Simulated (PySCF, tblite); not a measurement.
Isomers of C3H10N2Si2, one GFN2-xTB conformer each. Single-point energies are computed at PBE0/pcSseg-1 (PySCF, gas phase, no added dispersion term), electronic only.

**Question.** Rank them by PBE0/pcSseg-1 energy, lowest first (kJ/mol).
A. `[CH2:1]=[C:2]([CH3:3])[SiH:4]1[NH:5][SiH2:6][NH:7]1` with C1–C2–Si4–N5 -130°
B. `[N:1]#[C:2][SiH2:3][CH2:4][CH2:5][NH:6][SiH3:7]` with C2–Si3–C4–C5 46°, Si3–C4–C5–N6 56°, C4–C5–N6–Si7 73°

**Answer.** A (0.0), B (185.8).

As drawn, the lower has a four-membered ring and a C=C bond outside aromatic rings, which the higher lacks; the higher has a C≡N group, which the lower lacks. GFN2-xTB itself gives, in the same order: 0.0, 152.9. Both levels put the same isomer lowest.

**Question.** Which frontier levels, dipoles and rotational constants go with these structures?

**Answer.** 
```tsv
SMILES	HOMO (eV, PBE0/pcSseg-1)	LUMO (eV)	dipole (D)	A, B, C (MHz)
C=C(C)[SiH]1N[SiH2]N1	-6.84	-0.50	0.28	3954, 1130, 1055
N#C[SiH2]CCN[SiH3]	-7.10	-0.46	3.45	3029, 867.5, 810.2
```

**Question.** What happens when harmonic zero-point energies from GFN2-xTB frequencies are added?

**Answer.** 
```
               SMILES  ZPE (kJ/mol)  electronic (kJ/mol)  with ZPE (kJ/mol)
C=C(C)[SiH]1N[SiH2]N1         326.7                  0.0                0.0
   N#C[SiH2]CCN[SiH3]         315.1                185.8              174.2
```

The zero-point energies span 11.6 kJ/mol. The order is unchanged.

Wall time of the runs with 17 atoms in the input: PBE0/pcSseg-1 NMR shielding in PySCF (2 runs), 32 to 34 s each. They ran on one thread of Arm Neoverse V2 or Intel Xeon. The times give a sense of scale. The hosts were shared with other jobs, which can slow a run.
